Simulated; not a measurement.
Consider the redistribution: `[F][Zn][O][SiH3]` + `C[N](C)[Sc]([NH2])[NH2]` → `C[N](C)[Zn][O][SiH3]` + `[NH2][Sc]([NH2])[F]`.

Isolated molecules relaxed with PBE0-D4/def2-TZVP; ΔE leaves out vibrations. CCSD(T)/CBS adds triple-zeta CCSD(T) − MP2 to the extrapolated MP2 energy (def2 sets, frozen cores). Functionals use def2-TZVPP. B3LYP here is the variant with VWN-RPA as its local correlation; programs differ in this. For Sc outer-core shells are correlated without core-valence functions, which leaves a few kJ/mol of doubt a bond. Scalar relativity is left out up to krypton. Each species was taken in one conformer, which may not be the lowest.

```csv
level,ΔE (kJ/mol)
B3LYP-D4,-77.9
r2SCANh-D4,-79.7
B2PLYP,-79.7
LC-ωPBE,-90.0
```

**Question.** What does CCSD(T)/CBS give? (Estimate.)

**Answer.** The calculation gave: -66.1 kJ/mol. The listed levels differ from it by -11.8, -13.6, -13.6, -23.9 kJ/mol.

Largest T1 diagnostic among the species: 0.017.

At CCSD(T), def2-SVP lies −12.5 kJ/mol from the extrapolated value and def2-TZVPP −9.1 kJ/mol. The D4 term adds +3.1 kJ/mol with B3LYP and +2.1 kJ/mol with PBE0; it sums over pairs of atoms, weighted by their polarisabilities, and B3LYP, whose exchange is more repulsive, gets the larger term. Leaving LDA and LC-ωPBE aside and taking each functional with its dispersion term where it has one, the values, not all of them listed here, spread over 8.8 kJ/mol, from CAM-B3LYP-D4 to B97M-V. LDA lies −6.9 kJ/mol from PBE without D4.

Wall-clock times of runs on species here (7 to 16 atoms): PBE0-D4/def2-TZVPP single point (4 runs), 2.9 to 7.5 s each on 2 to 4 threads, plus one NVIDIA H100 GPU for 2 of the runs; PBE0-D4/def2-TZVP vibrational analysis (4 runs), 75 s to 4.5 min each on 2 to 4 threads, plus one NVIDIA H100 GPU for 2 of the runs. The processor was AMD EPYC 7R13 (where recorded). Some hosts and some GPUs were shared, so the times are rough. The program was a development build.
